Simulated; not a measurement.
Calculation: the program with B3LYP-D3(BJ)/def2-TZVP. In this run the bonds changed from the drawn structure [AlH2][Ge][Cl]. No frequencies were computed at this level; a stability line speaks of the orbitals, not of the geometry.

Input:
```yaml
crystal:
  periodic: [false, false, false]
  atoms:
    - { symbol: Al, position_ang: [-0.86076, -0.000339, -0.210914] }
    - { symbol: Ge, position_ang: [1.326189, -0.099681, 0.898547] }
    - { symbol: Cl, position_ang: [2.929719, 0.059204, -0.530575] }
    - { symbol: H, position_ang: [-1.654988, 1.385221, -0.021628] }
    - { symbol: H, position_ang: [-1.740161, -1.344406, -0.13543] }
basis:
  gaussian: { orbitals: def2-tzvp }
hamiltonian:
  xc: b3lyp
  dispersion: d3bj
relax:
  max_steps: 150
```

Output:

```
Functional definition: B3LYP
999 factors; their error is unknown
mean field evaluation 1: about -75671.6648 eV, gradient 2.2e1 eV
mean field evaluation 2: about -75671.2533 eV, gradient 2.9e1 eV
mean field evaluation 4: about -75672.8221 eV, gradient 9.4e-1 eV
mean field evaluation 8: about -75673.0807 eV, gradient 2.2e-2 eV
mean field -75673.08071987 eV, -2780.9344233989 hartree, gradient 5.7e-5 eV, S^2 0.000000; 0 other end points of the search recorded, 0 dependent functions left out
reference -75673.08098964 eV, -2780.9344333128 hartree; 32, 32 occupied and 102, 102 virtual orbitals, 999 factors
relax step   1: F+E_penalty+E_count = -75673.30686832 eV  Δ(F+E_penalty+E_count) = +0.000e0 eV  max|allowed force component| = 9.498e-1 eV/Å  Δτ_max = 0.0000 Å  (27 SCF iters, accepted)
these checks for a lower state are left out or cut short: starts, cluster_reference, orbital_swaps, neighbouring_geometries, increment
999 factors; their error is unknown
mean field evaluation 16: about -75672.8859 eV, gradient 5.4e0 eV
mean field -75673.21413723 eV, -2780.9393263964 hartree, gradient 2.2e-5 eV, S^2 0.000000; 0 other end points of the search recorded, 0 dependent functions left out
reference -75673.21440937 eV, -2780.9393363974 hartree; 32, 32 occupied and 102, 102 virtual orbitals, 999 factors
relax step   2: F+E_penalty+E_count = -75673.43396273 eV  Δ(F+E_penalty+E_count) = -1.271e-1 eV  max|allowed force component| = 4.931e-1 eV/Å  Δτ_max = 0.1120 Å  (32 SCF iters, accepted)
these checks for a lower state are left out or cut short: starts, cluster_reference, orbital_swaps, neighbouring_geometries, increment
999 factors; their error is unknown
mean field -75673.29811988 eV, -2780.9424127017 hartree, gradient 6.3e-5 eV, S^2 0.000000; 0 other end points of the search recorded, 0 dependent functions left out
reference -75673.29839312 eV, -2780.9424227434 hartree; 32, 32 occupied and 102, 102 virtual orbitals, 999 factors
relax step   3: F+E_penalty+E_count = -75673.51921383 eV  Δ(F+E_penalty+E_count) = -8.525e-2 eV  max|allowed force component| = 3.500e-1 eV/Å  Δτ_max = 0.1961 Å  (32 SCF iters, accepted)
these checks for a lower state are left out or cut short: starts, cluster_reference, orbital_swaps, neighbouring_geometries, increment
999 factors; their error is unknown
mean field evaluation 32: about -75673.3542 eV, gradient 3.6e-3 eV
mean field -75673.35416756 eV, -2780.9444724161 hartree, gradient 2.5e-5 eV, S^2 0.000000; 0 other end points of the search recorded, 0 dependent functions left out
reference -75673.35443851 eV, -2780.9444823735 hartree; 32, 32 occupied and 102, 102 virtual orbitals, 999 factors
relax step   4: F+E_penalty+E_count = -75673.58019770 eV  Δ(F+E_penalty+E_count) = -6.098e-2 eV  max|allowed force component| = 3.728e-1 eV/Å  Δτ_max = 0.1942 Å  (31 SCF iters, accepted)
these checks for a lower state are left out or cut short: starts, cluster_reference, orbital_swaps, neighbouring_geometries, increment
999 factors; their error is unknown
mean field -75673.39613957 eV, -2780.9460148590 hartree, gradient 2.0e-5 eV, S^2 0.000000; 0 other end points of the search recorded, 0 dependent functions left out
reference -75673.39640762 eV, -2780.9460247098 hartree; 32, 32 occupied and 102, 102 virtual orbitals, 999 factors
relax step   5: F+E_penalty+E_count = -75673.62852863 eV  Δ(F+E_penalty+E_count) = -4.833e-2 eV  max|allowed force component| = 1.646e-1 eV/Å  Δτ_max = 0.1949 Å  (31 SCF iters, accepted)
these checks for a lower state are left out or cut short: starts, cluster_reference, orbital_swaps, neighbouring_geometries, increment
999 factors; their error is unknown
mean field -75673.43506189 eV, -2780.9474452279 hartree, gradient 7.4e-6 eV, S^2 0.000000; 0 other end points of the search recorded, 0 dependent functions left out
reference -75673.43532569 eV, -2780.9474549225 hartree; 32, 32 occupied and 102, 102 virtual orbitals, 999 factors
relax step   6: F+E_penalty+E_count = -75673.67300867 eV  Δ(F+E_penalty+E_count) = -4.448e-2 eV  max|allowed force component| = 1.519e-1 eV/Å  Δτ_max = 0.1960 Å  (32 SCF iters, accepted)
these checks for a lower state are left out or cut short: starts, cluster_reference, orbital_swaps, neighbouring_geometries, increment
999 factors; their error is unknown
mean field -75673.47705865 eV, -2780.9489885802 hartree, gradient 1.6e-5 eV, S^2 0.000000; 0 other end points of the search recorded, 0 dependent functions left out
reference -75673.47731931 eV, -2780.9489981594 hartree; 32, 32 occupied and 102, 102 virtual orbitals, 999 factors
relax step   7: F+E_penalty+E_count = -75673.72085499 eV  Δ(F+E_penalty+E_count) = -4.785e-2 eV  max|allowed force component| = 2.059e-1 eV/Å  Δτ_max = 0.1950 Å  (31 SCF iters, accepted)
these checks for a lower state are left out or cut short: starts, cluster_reference, orbital_swaps, neighbouring_geometries, increment
999 factors; their error is unknown
mean field -75673.52891110 eV, -2780.9508941228 hartree, gradient 9.8e-6 eV, S^2 0.000000; 0 other end points of the search recorded, 0 dependent functions left out
reference -75673.52916835 eV, -2780.9509035765 hartree; 32, 32 occupied and 102, 102 virtual orbitals, 999 factors
relax step   8: F+E_penalty+E_count = -75673.77867775 eV  Δ(F+E_penalty+E_count) = -5.782e-2 eV  max|allowed force component| = 2.641e-1 eV/Å  Δτ_max = 0.1950 Å  (31 SCF iters, accepted)
these checks for a lower state are left out or cut short: starts, cluster_reference, orbital_swaps, neighbouring_geometries, increment
999 factors; their error is unknown
mean field evaluation 64: about -75673.2538 eV, gradient 3.7e0 eV
mean field -75673.56240627 eV, -2780.9521250476 hartree, gradient 9.2e-6 eV, S^2 0.000000; 0 other end points of the search recorded, 0 dependent functions left out
reference -75673.56265973 eV, -2780.9521343620 hartree; 32, 32 occupied and 102, 102 virtual orbitals, 999 factors
relax step   9: F+E_penalty+E_count = -75673.81675684 eV  Δ(F+E_penalty+E_count) = -3.808e-2 eV  max|allowed force component| = 2.915e-1 eV/Å  Δτ_max = 0.1440 Å  (31 SCF iters, accepted)
these checks for a lower state are left out or cut short: starts, cluster_reference, orbital_swaps, neighbouring_geometries, increment
999 factors; their error is unknown
mean field -75673.54096329 eV, -2780.9513370326 hartree, gradient 5.2e-5 eV, S^2 0.000000; 0 other end points of the search recorded, 0 dependent functions left out
reference -75673.54121280 eV, -2780.9513462018 hartree; 32, 32 occupied and 102, 102 virtual orbitals, 999 factors
relax step  10: F+E_penalty+E_count = -75673.79996472 eV  Δ(F+E_penalty+E_count) = +1.679e-2 eV  max|allowed force component| = 6.248e-1 eV/Å  Δτ_max = 0.1814 Å  (33 SCF iters, rejected (line search))
these checks for a lower state are left out or cut short: starts, cluster_reference, orbital_swaps, neighbouring_geometries, increment
999 factors; their error is unknown
mean field -75673.58647951 eV, -2780.9530097227 hartree, gradient 2.1e-5 eV, S^2 0.000000; 0 other end points of the search recorded, 0 dependent functions left out
reference -75673.58673140 eV, -2780.9530189796 hartree; 32, 32 occupied and 102, 102 virtual orbitals, 999 factors
relax step  11: F+E_penalty+E_count = -75673.84197077 eV  Δ(F+E_penalty+E_count) = -2.521e-2 eV  max|allowed force component| = 6.308e-2 eV/Å  Δτ_max = 0.0884 Å  (30 SCF iters, accepted)
these checks for a lower state are left out or cut short: starts, cluster_reference, orbital_swaps, neighbouring_geometries, increment
999 factors; their error is unknown
mean field -75673.58680086 eV, -2780.9530215323 hartree, gradient 5.8e-5 eV, S^2 0.000000; 0 other end points of the search recorded, 0 dependent functions left out
reference -75673.58705253 eV, -2780.9530307811 hartree; 32, 32 occupied and 102, 102 virtual orbitals, 999 factors
relax step  12: F+E_penalty+E_count = -75673.84291982 eV  Δ(F+E_penalty+E_count) = -9.491e-4 eV  max|allowed force component| = 1.780e-2 eV/Å  Δτ_max = 0.0205 Å  (28 SCF iters, accepted)
these checks for a lower state are left out or cut short: starts, cluster_reference, orbital_swaps, neighbouring_geometries, increment
999 factors; their error is unknown
mean field -75673.58706701 eV, -2780.9530313132 hartree, gradient 5.6e-5 eV, S^2 0.000000; 0 other end points of the search recorded, 0 dependent functions left out
reference -75673.58731877 eV, -2780.9530405650 hartree; 32, 32 occupied and 102, 102 virtual orbitals, 999 factors
relax step  13: F+E_penalty+E_count = -75673.84301466 eV  Δ(F+E_penalty+E_count) = -9.484e-5 eV  max|allowed force component| = 7.711e-4 eV/Å  Δτ_max = 0.0057 Å  (29 SCF iters, accepted)
999 factors; their error is unknown
mean field evaluation 96: about -75671.9776 eV, gradient 2.2e1 eV
mean field -75673.58706701 eV, -2780.9530313132 hartree, gradient 5.6e-5 eV, S^2 0.000000; 1 other end points of the search recorded, 0 dependent functions left out
reference -75673.58731877 eV, -2780.9530405650 hartree; 32, 32 occupied and 102, 102 virtual orbitals, 999 factors
Total energy: -75673.84326642 eV, -2780.9624464675 hartree
Atom 0 at    -0.621507     0.003634     0.046753 Å, force    -0.000009     0.000771     0.000608 eV/Å
Atom 1 at     1.447014    -0.117088     1.507403 Å, force     0.000725    -0.000201     0.000758 eV/Å
Atom 2 at     1.670457     0.037272    -0.831010 Å, force    -0.000631     0.000087    -0.000259 eV/Å
Atom 3 at    -1.232569     1.427117    -0.268140 Å, force     0.000073     0.000085    -0.000512 eV/Å
Atom 4 at    -1.263396    -1.350936    -0.455007 Å, force    -0.000158    -0.000743    -0.000594 eV/Å
Dipole moment:     0.142098    -0.030959     0.436806 e Å
```

Cost: very roughly 50 core-seconds.
